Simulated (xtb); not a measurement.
Br2Ga, doublet, geometry from GFN2-xTB (such geometries of metal compounds can be far from the true shape) (the spin is typed, not shown lowest); xtb 6.7.1 with GFN2-xTB.

A correct input:

The xtb input:
```
$ xtb mol.xyz --gfn 2 --chrg 0 --uhf 1 --json

# file mol.xyz
3

Ga     0.74424172     0.37193216     0.26857298
Br    -0.64309419     1.40267683    -1.42078963
Br    -0.01609134    -1.73210247     1.18291070
```

It converges to -9.46824 Eh.

Edit:
```diff
-$ xtb mol.xyz --gfn 2 --chrg 0 --uhf 1 --json
+$ xtb mol.xyz --gfn 2 --chrg 0 --uhf 1 --iterations 3 --json
```

Problem. What happens when this is run?

Solution. --iterations 3 is too few SCF cycles. The run doesn't converge: `-1- scf: Self consistent charge iterator did not converge`.

Edit:
```diff
-$ xtb mol.xyz --gfn 2 --chrg 0 --uhf 1 --json
+$ xtb mol.xyz --gfn 2 --chrg 0 --uhf 1 --alpb bezene --json
```

Problem. Predict the outcome of the edited job.

Solution. The solvent name is misspelt. The program stops before any SCF cycle: `-1- solv_model_loadInternalParam: solvent: 'bezene' is not parametrized`.

Edit:
```diff
 # file mol.xyz
-3
+2
```

Problem. What happens when this is run?

Solution. The first line of the XYZ file counts one atom too few. The last Br is dropped, so xtb computes GaBr, and as a closed shell despite `--uhf 1`. The run ends without an error, but with the wrong result: -5.36712 Eh against -9.46824 Eh for the correct input (4.10 Eh). Signs: only two atoms and no singly occupied orbital in the output; gap 5.06 eV in place of 5.12 eV; gradient norm 0.003 Eh/bohr in place of 0.000 Eh/bohr.

Edit:
```diff
 # file mol.xyz
-3
+4
 
 Ga     0.74424172     0.37193216     0.26857298
 Br    -0.64309419     1.40267683    -1.42078963
+Br    -0.64309419     1.40267683    -1.42078963
```

Problem. Predict the outcome of the edited job.

Solution. The line of atom 2 was pasted twice. The program stops before any SCF cycle: `-1- Found *very* short distance of  0.000E+00 for Br2-Br3`.
